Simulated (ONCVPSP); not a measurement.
Scattering properties, ONCV potential for americium

Am (Z = 95), optimised norm-conserving Vanderbilt (ONCV), made with ONCVPSP 4.0.1 (BLYP, fully relativistic). Core [Xe] 4f14 5d10 5f7, reference 6s2 6p6 7s1.75 7p0.25. Waves: 6s+7s: rc 2.20 bohr, ncon 3, nbas 7, qcut 4.5 1/bohr, 3 projectors, debl 1.9 Ha; 6p+7p: rc 3.25 bohr, ncon 4, nbas 8, qcut 3.7 1/bohr, 2 projectors; d scattering state at 0.18 Ha: rc 2.90 bohr, ncon 3, nbas 8, qcut 3.6 1/bohr, 1 projector. Local part: polynomial inside 2.15 bohr (lpopt 5, dvloc0 4 Ha). Core correction: Teter function, fcfact 4.75, rcfact 1.2.

Open shells are filled in proportion to 2j + 1.

In the d channel the program set the typed energies aside and used 0.050 Ha (j = l + 1/2; the other j can differ).

The phase is arctan(r·R′/R) of the radial function R(r), unwrapped; energies in Ha, scanned from -3 to 5 Ha. A pole is an energy at which the radial function vanishes at the test radius. The pseudo phase is shifted by a multiple of π to meet the all-electron one at the reference energy, and phase errors are pseudo minus all-electron; the curves can meet again beyond the range given. Levels narrower than the energy grid can be missing from the lists of poles.

For each channel, where are the poles, and over which energies does the pseudopotential scatter like the atom?

```tsv
channel	radius (bohr)	reference energy (Ha)	poles, all-electron	poles, pseudo	unbroken range about the reference energy with phases within 0.05 rad	phase error 1 Ha above the reference energy (rad)
s	2.23	-0.15	-1.61, 4.02	-1.61, 4.01	the whole range	+0.000
p3/2	3.29	-0.03	-0.69, 1.60	-0.69, 1.57, 4.50	below 2.4	-0.002
p1/2	3.29	-0.05	-1.12, 1.20, 4.49	-1.12, 1.20, 4.38	below 2.5	+0.000
d5/2	2.94	0.05	0.55, 3.69	0.55, 3.54	below 1.5	-0.006
d3/2	2.94	0.05	0.47, 3.55	0.47, 3.54	below 4.9	+0.003
```

Phases in the d3/2 channel:

```tsv
E (Ha)	all-electron	pseudo
-2.98	1.404	1.404
-2.54	1.387	1.387
-2.10	1.363	1.363
-1.66	1.326	1.326
-1.22	1.263	1.263
-0.78	1.117	1.118
-0.34	0.384	0.384
0.10	-1.297	-1.297
0.54	-1.602	-1.602
0.98	-1.793	-1.790
1.42	-2.296	-2.276
1.86	-4.093	-4.074
2.30	-4.493	-4.490
2.74	-4.610	-4.609
3.18	-4.673	-4.673
3.62	-4.719	-4.721
4.06	-4.763	-4.768
4.50	-4.820	-4.832
4.94	-4.925	-4.974
```

Run time: the ONCVPSP run behind this took 12 s of wall time on one thread (processor not recorded).
